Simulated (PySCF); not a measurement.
The PySCF input:
```python
from pyscf import gto, scf, dft

mol = gto.Mole()
mol.atom = '''
    C    -0.000324    0.003260   -0.307768
    C     0.001231   -0.012387    1.169363
    F    -0.008066    1.253823   -0.776566
    F     1.081443   -0.608086   -0.797436
    F    -1.075871   -0.620639   -0.795299
    N     0.002429   -0.024446    2.307734
'''
mol.basis = 'sto-3g'
mol.charge = 0
mol.spin = 0
mol.verbose = 4
mol.build()

mf = dft.RKS(mol)
mf.xc = 'm062x'
mf.kernel()
```

### Question
What does this run give for the number of basis functions, total energy, Mulliken (on the basis functions themselves) charges in atom order, nuclear repulsion energy, dipole moment?

### Answer

The number of basis functions is 30. The total energy comes out as -424.440512 Ha. The Mulliken (on the basis functions themselves) charges in atom order is C1 0.38, C2 0.05, F3 -0.09, F4 -0.09, F5 -0.09, N6 -0.15 and the nuclear repulsion energy is 231.5901 Eh. The dipole moment is 1.61 D.
